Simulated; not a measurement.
The gradient vanishes at this geometry of SOF2 (point group Cs).

```xyz
4

S     -0.3921     0.0000     0.1298
O     -0.4483     0.0000     1.5932
F     -0.3838     0.0000    -1.6844
F      1.2243     0.0000    -0.0386
```
Charge 0, spin multiplicity 1.

Task: Is this stationary point a minimum or a saddle point for PBE/def2-TZVP, restricted as run? Give the evidence from the Hessian.

Result: First-order saddle, 439i cm⁻¹. Vibrational wavenumbers (cm⁻¹): 439i, 316, 451, 472, 719, 1158. The lowest imaginary mode moves mainly O2, S1, F3. Stepping along it and relaxing lowers the energy by 50.4 kcal/mol: the bonds are kept, in a shape that is pyramidal, angles summing to 307° (that point against this one: F–S 1.63 against 1.63/1.81 Å; sorted bond angles differing by up to 71°), and the point group is then Cs (minimum).
